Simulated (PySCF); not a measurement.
C2H8GeO, SMILES C[O][GeH2][CH3]. Atoms are numbered in the order given.

```xyz
12

Ge    -0.3857     0.3681     0.0000
C      0.7812     1.9311     0.0000
O      0.7399    -1.0473     0.0000
C      0.1889    -2.3455     0.0000
H     -1.2829     0.2867     1.2746
H     -1.2829     0.2867    -1.2746
H      0.1798     2.8611     0.0000
H      1.4248     1.9191     0.9004
H      1.4248     1.9191    -0.9004
H     -0.4405    -2.5528     0.9005
H      1.0214    -3.0815     0.0000
H     -0.4405    -2.5528    -0.9005
```

Coordinates come from a PBE-D3(BJ)/def2-SVP optimisation. This is a generated structure with no PubChem entry under its InChIKey; it may be hypothetical. Other conformers were not sampled.

The numbers are results of PySCF with B3LYP/def2-TZVP, not measurements.

Atomic charges (e):

```
atom  Mulliken  meta-Löwdin
----  --------  -----------
Ge1       0.43         0.76
C2       -0.45        -0.54
O3       -0.43        -0.60
C4       -0.16        -0.10
H5       -0.05        -0.09
H6       -0.05        -0.09
H7        0.13         0.12
H8        0.14         0.13
H9        0.14         0.13
H10       0.10         0.09
H11       0.11         0.11
H12       0.10         0.09
```
